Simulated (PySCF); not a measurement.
## Telling isomers of C4H12O2Si3 apart by NMR

Theory: shieldings: GIAO PBE0/pcSseg-1, coordinates at the GFN2-xTB level, in PySCF 2.14.0 with density-fitted response routines (non-relativistic Hamiltonian, no solvent, one averaged value for each set of equivalent atoms, single conformer).

Scale: TMS for ¹H, ¹³C (reference shieldings calculated alike). Where no couplings were computed, multiplicities follow the n + 1 count of equivalent neighbours, and m marks all less simple cases (inequivalent or close neighbours, rings, F or P nearby). Acid and N–H amide carbonyl carbons lie up to 10 ppm further downfield in solution (hydrogen bonding). Shifts are as computed. Against solution values, carbons near 30 ppm lie about +3 ppm off and those near 130 ppm about +5 ppm. Of 1309 compounds with measured shifts, 239 miss one by over three times the rms of a fit or turn the order of signals round; such compounds aren't used in these exercises. OH and NH positions are gas-phase values without hydrogen bonding to other molecules.

(1) Tabulate the signals of `O=C(O)[C@@H]([SiH3])[Si@@H]1C[C@@H]1[SiH3]`, `C#C[Si@@]([SiH3])(OC)O[SiH2]C`, `C=C(OC=O)[SiH2]C([SiH3])[SiH3]`, `C/C(=C\C=O)[SiH2]O[SiH2][SiH3]`, `C/C(=C/C(=O)O)[SiH]([SiH3])[SiH3]` and their relative energies.

(2) What is the quickest way to tell O=C(O)[C@@H]([SiH3])[Si@@H]1C[C@@H]1[SiH3] from C/C(=C/C(=O)O)[SiH]([SiH3])[SiH3]?

(3) What is the quickest way to tell O=C(O)[C@@H]([SiH3])[Si@@H]1C[C@@H]1[SiH3] from C/C(=C\C=O)[SiH2]O[SiH2][SiH3]?

(4) What is the quickest way to tell C#C[Si@@]([SiH3])(OC)O[SiH2]C from C/C(=C/C(=O)O)[SiH]([SiH3])[SiH3]?

Results:

(1) 
```json
{"SMILES": "O=C(O)[C@@H]([SiH3])[Si@@H]1C[C@@H]1[SiH3]", "carbon types": "1×C 2×CH 1×CH2", "δC": "182.8, 13.9, 1.1, -7.7", "δH": "6.10 (br s, 1H), 4.28 (d, 3H), 4.05 (d, 3H), 3.88 (m, 1H), 1.53 (m, 1H), 0.85 (m, 1H), 0.21 (m, 1H), -0.04 (m, 1H)", "E rel. (kcal/mol)": "39.2"}
{"SMILES": "C#C[Si@@]([SiH3])(OC)O[SiH2]C", "carbon types": "1×C 1×CH 2×CH3", "δC": "100.0, 91.1, 50.4, 0.6", "δH": "5.31 (m, 1H), 5.16 (m, 1H), 3.84 (s, 3H), 3.28 (s, 3H), 1.94 (s, 1H), 0.27 (m, 3H)", "E rel. (kcal/mol)": "0.0"}
{"SMILES": "C=C(OC=O)[SiH2]C([SiH3])[SiH3]", "carbon types": "1×C 2×CH 1×CH2", "δC": "165.9, 162.8, 123.0, -17.4", "δH": "8.06 (s, 1H), 6.07 (br s, 1H), 5.66 (br s, 1H), 4.73 (d, 2H), 3.99 (d, 6H), -0.27 (m, 1H)", "E rel. (kcal/mol)": "43.6"}
{"SMILES": "C/C(=C\\C=O)[SiH2]O[SiH2][SiH3]", "carbon types": "1×C 2×CH 1×CH3", "δC": "193.6, 175.2, 139.2, 22.3", "δH": "10.23 (d, 1H), 6.80 (d, 1H), 5.84 (q, 2H), 5.16 (s, 2H), 3.52 (t, 3H), 2.41 (s, 3H)", "E rel. (kcal/mol)": "12.2"}
{"SMILES": "C/C(=C/C(=O)O)[SiH]([SiH3])[SiH3]", "carbon types": "2×C 1×CH 1×CH3", "δC": "201.9, 178.2, 128.8, 31.5", "δH": "6.63 (s, 1H), 6.42 (br s, 1H), 4.10 (sept, 1H), 3.42 (d, 6H), 2.59 (s, 3H)", "E rel. (kcal/mol)": "28.2"}
```

Energies are electronic energies at PBE0/pcSseg-1 on these geometries, without zero-point or thermal terms, each for the one conformer computed, which needn't be the lowest.

(2) Both give the same number of carbon signals, but DEPT or the intensities differ. The first has an sp3 CH bonded to 2 Si, α to a carbonyl at 13.9 ppm, the second an α carbon of a C=C–C=O unit (CH) at 128.8 ppm. Their most deshielded carbons lie at 182.8 and 201.9 ppm. In the proton spectra the most deshielded non-exchanging signals are 4.28 (d, 3H) and 6.63 (s, 1H).

(3) Both give the same number of carbon signals, but DEPT or the intensities differ. The first has an sp3 CH bonded to 2 Si, α to a carbonyl at 13.9 ppm, the second an aldehyde carbonyl carbon (CH) at 193.6 ppm. Their most deshielded carbons lie at 182.8 and 193.6 ppm. In the proton spectra the most deshielded non-exchanging signals are 4.28 (d, 3H) and 10.23 (d, 1H).

(4) Both give the same number of carbon signals, but DEPT or the intensities differ. The first has an alkyne carbon (C) at 91.1 ppm, the second a β carbon of a C=C–C=O unit (C) at 201.9 ppm. Their most deshielded carbons lie at 100.0 and 201.9 ppm. In the proton spectra the most deshielded non-exchanging signals are 5.31 (m, 1H) and 6.63 (s, 1H).

Time and hardware: 5 timed runs behind this (PBE0/pcSseg-1 NMR shielding; inputs of 21 atoms) took 99 s to 2.1 min of wall time each (median 1.7 min), on one thread of Arm Neoverse N1. The hosts were shared with other jobs, which can slow a run.
